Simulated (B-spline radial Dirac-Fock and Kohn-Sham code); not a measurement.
Satellites and hypersatellites of the K lines of Mt

System: the free meitnerium atom, [Rn] 5f14 6d7 7s2 (predicted ground configuration).

The computed values come from a radial finite-basis atomic code: multi-electron Dirac-Fock with separately optimised hole states, Breit and Lamb-shift corrections added in first order. Each two-hole energy is an average over J within one jj subconfiguration, not an observable level; in light atoms, where LS coupling holds, the j-resolved values are not observed lines, and for a K spectator the Kα1 hypersatellite is nearly forbidden. The model has no electron correlation.

Lines without a spectator: Kα2 (K-L2) 142595.8 eV, Kα1 (K-L3) 151771.6 eV, Kβ3 (K-M2) 168214.0 eV, Kβ1 (K-M3) 170433.2 eV. Shifts in eV with one spectator hole (a dash: not computed, or left out as unreliable):

```
spectator hole      Kα2      Kα1      Kβ3      Kβ1
        K (1s)  +2018.8  +2401.2  +2677.8  +2771.5
    L2 (2p1/2)   +293.8   +501.8        –   +710.6
    L3 (2p3/2)   +119.5   +171.2   +368.0        –
    M2 (3p1/2)        –    +91.3   +136.7   +167.1
    M3 (3p3/2)    -42.1        –    +73.4    +82.2
    M4 (3d3/2)    -63.7    +5.06        –        –
    M5 (3d5/2)    -45.7    +5.80        –        –
```
